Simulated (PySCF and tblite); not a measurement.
Results of a calculation; reference values are marked as such.
PhCHF2, C₇H₆F₂, numbered as in [F:1][CH:2]([F:3])[c:4]1[cH:5][cH:6][cH:7][cH:8][cH:9]1.

Geometries PBE0-D3(BJ)/def2-SVP; weights from B3LYP-D3(BJ)/def2-SVPD (IEF-PCM, chloroform) energies and GFN2-xTB thermal corrections, with symmetry numbers and mirror pairs. Conformers within 3 kcal/mol (GFN2-xTB free energy) were kept, 8 at most. GIAO shieldings: PBE0/pcSseg-1 (IEF-PCM, chloroform). Shifts are against TMS (¹H), TMS (¹³C), CFCl3 (¹⁹F) at the same level. Programs: PySCF with density fitting and tblite.

(1) List the conformer-averaged shifts at 298.15 K.

(2) How do the conformers differ?

(3) Which signal moves most, for its nucleus, between 200 and 400 K through the change of populations alone?

Unscaled ¹⁹F shifts at such levels can be off by tens of ppm; differences between conformers or isomers are more reliable. Shifts are unscaled: against experiment ¹³C can be off by 15 ppm or more and ¹H by 0.8 ppm.

Results:

(1) ¹H: 7.85 (H5/H9, 2H), 7.80 (H7, 1H), 7.79 (H6/H8, 2H), 6.64 (H2, 1H) ppm. ¹³C: 141.8 (C4), 138.0 (C7), 135.5 (C6/C8), 133.1 (C5/C9), 119.6 (C2) ppm. ¹⁹F: -122.1 (F1/F3) ppm.

(2) Torsions listed: F1–C2–C4–C5.
```tsv
conformer	shape	weight %
1	-61°	74.9
2	30°	25.1
```

| signal | 1 | 2 | average |
| --- | --- | --- | --- |
| H2 | 6.57 | 6.82 | 6.64 |
| H5/H9 | 7.88 | 7.77 | 7.85 |
| H6/H8 | 7.79 | 7.76 | 7.79 |
| H7 | 7.81 | 7.75 | 7.80 |
| C2 | 119.9 | 118.6 | 119.6 |
| C4 | 141.7 | 142.3 | 141.8 |
| C5/C9 | 133.7 | 131.5 | 133.1 |
| C6/C8 | 135.5 | 135.3 | 135.5 |
| C7 | 138.3 | 136.9 | 138.0 |
| F1/F3 | -115.9 | -140.7 | -122.1 |

(3) F1/F3: -119.5 ppm at 200 K, -121.0 ppm at 250 K, -122.1 ppm at 298.15 K, -123.2 ppm at 350 K, -124.0 ppm at 400 K. Exchange is taken as fast throughout; ring flips and hindered rotations can be slow on the NMR time scale at the lower temperatures.

The calculation behind this (15 atoms in its input) needed 3.2 min of wall time on one thread of Arm Neoverse V2. The host was shared with other jobs, which can slow a run.
